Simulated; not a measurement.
Basis sets compared for Sn(eta1-allyl)H3 (C3H8Sn). Total charge 0; singlet. Geometry r2SCAN-D4/def2-SVP. The program on 2 threads of AMD EPYC 9R14 on a shared host; times are rough, and most runs start from earlier orbitals.

```xyz
12

C     0.765   -0.146    0.437
C     0.347   -0.750   -0.855
C     0.487   -0.186   -2.065
Sn   -0.972    0.580    1.549
H     1.264   -0.877    1.095
H     1.441    0.713    0.294
H    -0.140   -1.734   -0.791
H     0.964    0.793   -2.188
H     0.133   -0.687   -2.970
H    -2.116   -0.689    1.696
H    -1.673    1.881    0.683
H    -0.499    1.103    3.116
```

In the def2 sets Sn takes a core potential; there is no spin–orbit coupling. Another isomer (singlet) lies 0.06 eV lower at PBE0-D4/def2-TZVP; other spin states weren't run for this one.

Binding counts from free atoms (C triplet, Sn triplet, H doublet) in the same basis, without a counterpoise term.

| level | functions | energy (Eh) | HOMO (eV) | LUMO (eV) | binding per atom (eV) | wall time |
| --- | --- | --- | --- | --- | --- | --- |
| PBE-D4/def2-SVP | 108 | -333.1111 | -5.73 | -0.89 | 3.68 | 1 s |
| PBE0-D4/def2-SVP | 108 | -333.1457 | -6.79 | 0.05 | 3.64 | 1.2 s |

Task: Estimate the rows for PBE-D4/def2-TZVP (with forces), PBE0-D4/def2-TZVP.

Result: 
```json
{"level": "PBE-D4/def2-TZVP (with forces)", "functions": "191", "energy (Eh)": "-333.2518", "HOMO (eV)": "-5.82", "LUMO (eV)": "-1.11", "binding per atom (eV)": "3.67", "wall time": "2.2 s"}
{"level": "PBE0-D4/def2-TZVP", "functions": "191", "energy (Eh)": "-333.2818", "HOMO (eV)": "-6.83", "LUMO (eV)": "-0.20", "binding per atom (eV)": "3.63", "wall time": "2.5 s"}
```
